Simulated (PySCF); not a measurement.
## Electron correlation in B (boron, neutral)

[He] 2s1 2p2, high-spin 4P determinant (an excited configuration). All numbers are calculated (PySCF 2.14, the spin-free X2C one-electron Hamiltonian (Gaussian nucleus), in aug-cc-pCVTZ-DK (7s6p4d2f, 59 functions)). Frozen: 1s2; 3 electrons correlated.

| level | correlation energy (mhartree) |
| --- | --- |
| CCSD | -16.30 |
| (T) | -0.11 |
| CCSD(T) | -16.41 |

Diagnostics: T1 = 0.0042, D1 = 0.0066, largest double amplitude 0.037.

Task: Is a single reference adequate?

Result: Yes: T1 lies below 0.03 and no double amplitude reaches 0.07.
